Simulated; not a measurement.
All-electron atom: neutral nobelium in [Rn] 5f14 7s1.5 7p0.5 (fractional occupations, a model configuration).

Calculated with a radial shooting solver on a logarithmic mesh with Libxc functionals: scalar-relativistic Kohn-Sham, exchange-only LDA, spin-unpolarised, spherical densities, finite nucleus; Fermi nuclear charge, rms radius 5.9 fm (estimated from 0.836 A^(1/3) + 0.57 fm).

Energy parts (hartree):
| part | energy |
|---|---|
| total | -36513.1120 |
| kinetic | 45114.2412 |
| electron-nucleus | -94483.0838 |
| Hartree | 13398.8857 |
| exchange | -543.1552 |

Orbitals (lengths in bohr, moments of r in powers of bohr):
| orbital | occ. | eigenvalue (hartree) | <1/r> |
|---|---|---|---|
| 1s | 2 | -5506.106 | 149.7 |
| 2s | 2 | -1072.770 | 35.36 |
| 2p | 6 | -854.4319 | 27.62 |
| 3s | 2 | -279.3274 | 12.88 |
| 3p | 6 | -220.1017 | 10.74 |
| 3d | 10 | -176.6542 | 9.831 |
| 4s | 2 | -75.08730 | 5.649 |
| 4p | 6 | -55.82693 | 4.811 |
| 4d | 10 | -39.28154 | 4.335 |
| 4f | 14 | -22.75137 | 3.996 |
| 5s | 2 | -17.34173 | 2.633 |
| 5p | 6 | -11.10214 | 2.221 |
| 5d | 10 | -5.37671 | 1.866 |
| 6s | 2 | -2.34412 | 1.104 |
| 6p | 6 | -0.94740 | 0.8255 |
| 5f | 14 | -0.21250 | 1.277 |
| 7s | 1.5 | -0.15413 | 0.3363 |
| 7p | 0.5 | -0.02918 | 0.1879 |

The highest occupied level is 7p at -0.794 eV. The electron density at the nucleus is 1.629e+07 e/bohr^3 (large components only). The density falls to 0.001 e/bohr^3 at r = 4.95 bohr.

Timing: the run behind this took 0.19 s (wall time) on one thread (processor not recorded).
